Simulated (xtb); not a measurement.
GaI3, triplet, at a GFN2-xTB geometry (such geometries of metal compounds can be far from the true shape) (a higher spin typed on purpose: for a closed-shell molecule this is an excited state).

xtb was given this input:
```
$ xtb mol.xyz --gfn 2 --uhf 2 --vipea --json

# file mol.xyz
4

Ga     0.31979450    -0.42253998    -0.80169013
I     -2.10231891    -1.34581990     0.09531012
I     -0.05096154     2.28786116    -1.00157590
I      1.96623084    -0.69489523     1.37517888
```

**Question.** Predict the vertical electron affinity (with the method's empirical shift) from GFN2-xTB run with xtb.

**Answer.** 4.80 eV

**Question.** What is the computed vertical ionisation energy (with the method's empirical shift) (GFN2-xTB)?

**Answer.** 8.41 eV
